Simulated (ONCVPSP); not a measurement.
**Cutoff test, Ra (Z = 88), ONCV**

* Element: radium (Ra)
* Generator: ONCVPSP 4.0.1
* Type: optimised norm-conserving Vanderbilt (ONCV)
* Functional: PBEsol
* Relativity: scalar-relativistic
* Frozen core: [Xe] 4f14 5d10
* Valence charge: 10
* Reference configuration: 6s2 6p6 7s1.75 7p0.25
* Partial waves: 6s+7s: rc 2.85 bohr, ncon 5, nbas 8, qcut 3.7 1/bohr, 3 projectors, debl 3.7 Ha; 6p+7p: rc 3.05 bohr, ncon 3, nbas 6, qcut 5.4 1/bohr, 3 projectors, debl 3 Ha; d scattering state at 0.34 Ha: rc 2.30 bohr, ncon 4, nbas 8, qcut 3.7 1/bohr, 3 projectors, debl 2.3 Ha; f scattering state at 0.19 Ha: rc 2.55 bohr, ncon 4, nbas 7, qcut 4.2 1/bohr, 2 projectors, debl 3.1 Ha
* Local potential: polynomial inside 2.10 bohr (lpopt 5, dvloc0 2 Ha)
* Core correction: Teter function, fcfact 1.75, rcfact 1.4

In the d channel the program set the typed energies aside and used 0.050, 2.350, 4.650 Ha.

Question: For each optimised wave give the share of its norm inside rc, the residual kinetic energy above qcut (Ha) and the cutoffs (Ha) for errors of 10, 1, 0.1 and 0.01 mHa per electron.

Answer:

```tsv
wave	norm inside rc	residual KE	10 mHa	1 mHa	0.1 mHa	0.01 mHa
6s	0.971	4.2e-04	4.1	6.2	16.4	21.1
7s	0.094	2.6e-04	1.9	5.7	9.8	21.8
s projector 3	0.132	5.6e-02	9.6	29.8	36.1	39.6
6p	0.903	3.1e-08	2.6	6.4	8.6	10.2
7p	0.035	2.4e-09	1.7	2.9	7.2	9.4
p projector 3	0.134	3.6e-06	7.7	10.7	12.8	14.2
d projector 1	0.288	6.4e-05	2.5	3.5	5.9	27.0
d projector 2	0.142	6.5e-03	5.7	46.2	58.2	74.7
d projector 3	0.129	8.5e-02	28.5	67.1	75.8	95.4
f projector 1	0.281	2.1e-02	10.4	28.3	33.6	45.1
f projector 2	0.205	6.2e-01	35.7	41.8	51.9	70.5
```

The occupied waves need 6.4 Ha and 16 Ha for 1 and 0.1 mHa. The cutoffs count occupied waves only; projector 3 of the d channel, the hardest unoccupied one, needs 67 Ha at the loose tolerance. Note: ghosts flagged at negative energy: d at -3491.4 eV; GHOST(+) flagged for s at 139.0 eV, d at 596.8 eV. A true bound ghost makes a file unfit for plane-wave use.

Cost: the ONCVPSP run behind this took 11 s of wall time on one thread (processor not recorded).
